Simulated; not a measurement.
Reactions of FGaH₄OSi, SMILES `[F][GaH][O][SiH3]`.

Computed with an electronic-structure code on PBE0-D4/def2-TZVP structures; ΔE is electronic, products minus reactants. CCSD(T)/CBS is the MP2 limit (def2-TZVPP, def2-QZVPP) plus CCSD(T) − MP2 in def2-TZVPP, frozen cores. This one scheme is used for every species. DFT in def2-TZVPP. For Br, Ga, Ge, Se outer-core shells are correlated without core-valence functions, which leaves a few kJ/mol of doubt a bond. Scalar relativity is left out up to krypton. Each species was taken in one conformer, which may not be the lowest.

| reaction | ωB97M-V (kcal/mol) | r2SCAN-D4 (kcal/mol) | PBE0-D4 (kcal/mol) | CCSD(T)/CBS(def2) (kcal/mol) |
| --- | --- | --- | --- | --- |
| `[F][GaH][O][SiH3]` + NH₃ → `[NH2][GaH][O][SiH3]` + H–F | 12.2 | 12.6 | 11.0 | 9.6 |
| `[F][GaH][O][SiH3]` + BH₃ → `[BH2][GaH][F]` + `O[SiH3]` | 20.6 | 20.5 | 18.5 | 21.1 |
| `[F][GaH][O][SiH3]` + `FBS` → `[F][GaH][F]` + `[SiH3]OBS` | 0.1 | 0.1 | -0.2 | 0.6 |
| `[F][GaH][O][SiH3]` + `CCO` → `[F][GaH2]` + `CC(O)O[SiH3]` | 27.1 | 27.8 | 27.0 | 29.8 |
| `[F][GaH][O][SiH3]` + H₂ → `[F][GaH2]` + `O[SiH3]` | 13.5 | 15.1 | 12.8 | 15.4 |
| `[F][GaH][O][SiH3]` + `C=NCS` → `C=NCS[SiH3]` + `[OH][GaH][F]` | 10.7 | 9.7 | 8.3 | 10.8 |
| `[F][GaH][O][SiH3]` + `[OH][Ge]([OH])([F])[F]` → `[OH][Ga]([F])[O][SiH3]` + `[OH][GeH]([F])[F]` | -0.8 | -1.1 | -1.3 | -2.0 |
| `[F][GaH][O][SiH3]` + `[AlH2][SeH]` → `[AlH2][Se][SiH3]` + `[OH][GaH][F]` | 9.6 | 8.8 | 6.9 | 9.1 |
| `[F][GaH][O][SiH3]` + `C[Si](O)(O)Br` → `C[Si](O)(Br)O[SiH3]` + `[OH][GaH][F]` | 0.0 | 0.0 | -0.1 | -0.5 |
| `[F][GaH][O][SiH3]` + H–F → `[F][GaH][F]` + `O[SiH3]` | -3.1 | -3.4 | -2.4 | -0.7 |

Largest T1 diagnostic: 0.015, for `[OH][GaH][F]`.

Wall times of runs on species here (2 to 13 atoms): PBE0-D4/def2-TZVPP single point (24 runs), 0.05 to 14 s each on 2 to 4 threads, plus one NVIDIA H100 GPU for one of the runs; PBE0-D4/def2-TZVP vibrational analysis (22 runs), 0.15 s to 3.5 min each on 2 to 4 threads, plus one NVIDIA H100 GPU for 2 of the runs. They ran on various AMD EPYC, Arm Neoverse and Intel Xeon processors (where recorded). Some hosts and some GPUs were shared, and the program was a development build.
